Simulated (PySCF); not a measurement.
**[La(C6H6)(BH4)2]+ at several levels of theory**

Computed with PySCF 2.14.0 (density fitting, no spin-orbit coupling) at the geometry relaxed with B3LYP:

```xyz
23
[La(C6H6)(BH4)2]+ (singlet; a saddle point, relaxed within its symmetry)
La    0.0000    0.0000   -0.9602
C     1.2196    0.7028    1.8861
C     0.0000    1.4052    1.8820
C    -1.2196    0.7028    1.8861
C    -1.2196   -0.7028    1.8861
C     0.0000   -1.4052    1.8820
C     1.2196   -0.7028    1.8861
H     2.1664    1.2485    1.9098
H     0.0000    2.4986    1.9112
H    -2.1664    1.2485    1.9098
H    -2.1664   -1.2485    1.9098
H     0.0000   -2.4986    1.9112
H     2.1664   -1.2485    1.9098
B     2.1685    0.0000   -2.3307
H     3.1563    0.0000   -3.0103
H     2.3877    0.0000   -1.0961
H     1.4104   -0.9914   -2.5325
H     1.4104    0.9914   -2.5325
B    -2.1685    0.0000   -2.3307
H    -3.1563    0.0000   -3.0103
H    -2.3877    0.0000   -1.0961
H    -1.4104    0.9914   -2.5325
H    -1.4104   -0.9914   -2.5325
```

| level | basis | state | HOMO (eV) | gap (eV) | charge on La1 (e) | population of f-type functions on La1 (polarisation alone where 4f lies in the core) | dipole about the centre of mass (D) | largest force component (eV/Å) |
| --- | --- | --- | --- | --- | --- | --- | --- | --- |
| B3LYP | La lcecp-1-SVP with ECP46, C def2-SVP, H def2-SVP, B def2-SVP | singlet | -12.45 | 5.43 | 0.81 | 0.06 | 6.27 | 0.01 |
| CAM-B3LYP | the same | singlet | -14.05 | 8.18 | 0.88 | 0.06 | 6.42 | 0.26 |
| wB97X | the same | singlet | -15.04 | 10.16 | 1.00 | 0.07 | 6.35 | 0.52 |
| TPSS | the same | singlet | -11.54 | 4.19 | 0.88 | 0.06 | 6.19 | 0.16 |

In the lcecp rows the 4f levels are missing from HOMO and gap, and the state counts the valence alone.

Charges are Mulliken's, which hang on the basis. The relaxation used the grid (50, 194), these runs (75, 302) or, all-electron (x2c bases, spin-free X2C Hamiltonian), (99, 590).

What does revPBE with La lcecp-1-SVP with ECP46, C def2-SVP, H def2-SVP, B def2-SVP give here?

state singlet, HOMO (eV) -11.31, gap (eV) 3.89, charge on La1 (e) 0.73, population of f-type functions on La1 (polarisation alone where 4f lies in the core) 0.06, dipole about the centre of mass (D) 5.94, largest force component (eV/Å) 0.29. Time: 18 s on 4 threads of Arm Neoverse V2 (shared host), from an already converged density.

In the first row's basis the gap widens with exact exchange: 3.9 to 4.2 eV for revPBE, TPSS (none); 5.4 eV for B3LYP (a fixed share); 8.2 to 10.2 eV for CAM-B3LYP, wB97X (rising or full at long range).
